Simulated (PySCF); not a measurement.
B(H)2(Cl)(SH2) (BClH4S), SMILES ClB.S (of its parts, which are bonded in the computed structure), neutral, multiplicity 1.

Geometry: PBE0-D3(BJ)/def2-TZVP.

Method: TDA-CAM-B3LYP/def2-SVPD (PySCF).

Vertical excitations. The molecule is in vacuum. State labels are in the subgroup Cs.

Computed lowest excited states:
```json
[
 {"state": "S1", "symmetry": "A\"", "energy (eV)": "6.50", "λ (nm)": "191", "f": "0.002", "main pairs": "HOMO→LUMO 89 %"},
 {"state": "S2", "symmetry": "A\"", "energy (eV)": "6.59", "λ (nm)": "188", "f": "0.000", "main pairs": "HOMO−1→LUMO+1 91 %"},
 {"state": "S3", "symmetry": "A'", "energy (eV)": "6.63", "λ (nm)": "187", "f": "0.008", "main pairs": "HOMO−1→LUMO 84 %"},
 {"state": "S4", "symmetry": "A'", "energy (eV)": "6.84", "λ (nm)": "181", "f": "0.028", "main pairs": "HOMO→LUMO+1 89 %"},
 {"state": "S5", "symmetry": "A\"", "energy (eV)": "7.21", "λ (nm)": "172", "f": "0.001", "main pairs": "HOMO→LUMO+2 74 %"},
 {"state": "S6", "symmetry": "A'", "energy (eV)": "7.65", "λ (nm)": "162", "f": "0.208", "main pairs": "HOMO−1→LUMO+2 79 %"},
 {"state": "S7", "symmetry": "A\"", "energy (eV)": "7.75", "λ (nm)": "160", "f": "0.016", "main pairs": "HOMO→LUMO+5 77 %"},
 {"state": "S8", "symmetry": "A'", "energy (eV)": "8.11", "λ (nm)": "153", "f": "0.044", "main pairs": "HOMO−1→LUMO+5 74 %"},
 {"state": "S9", "symmetry": "A\"", "energy (eV)": "8.17", "λ (nm)": "152", "f": "0.041", "main pairs": "HOMO→LUMO+4 65 %, HOMO→LUMO+7 13 %"},
 {"state": "S10", "symmetry": "A'", "energy (eV)": "8.23", "λ (nm)": "151", "f": "0.049", "main pairs": "HOMO→LUMO+3 90 %"},
 {"state": "T1", "symmetry": "A\"", "energy (eV)": "6.27", "λ (nm)": "198", "f": "0", "main pairs": "HOMO−1→LUMO+1 81 %, HOMO−4→LUMO+1 12 %"},
 {"state": "T2", "symmetry": "A'", "energy (eV)": "6.29", "λ (nm)": "197", "f": "0", "main pairs": "HOMO−1→LUMO 74 %, HOMO−1→LUMO+2 13 %"},
 {"state": "T3", "symmetry": "A\"", "energy (eV)": "6.41", "λ (nm)": "194", "f": "0", "main pairs": "HOMO→LUMO 84 %"},
 {"state": "T4", "symmetry": "A'", "energy (eV)": "6.61", "λ (nm)": "188", "f": "0", "main pairs": "HOMO→LUMO+1 96 %"}
]
```
Triplets are in the Tamm–Dancoff approximation.
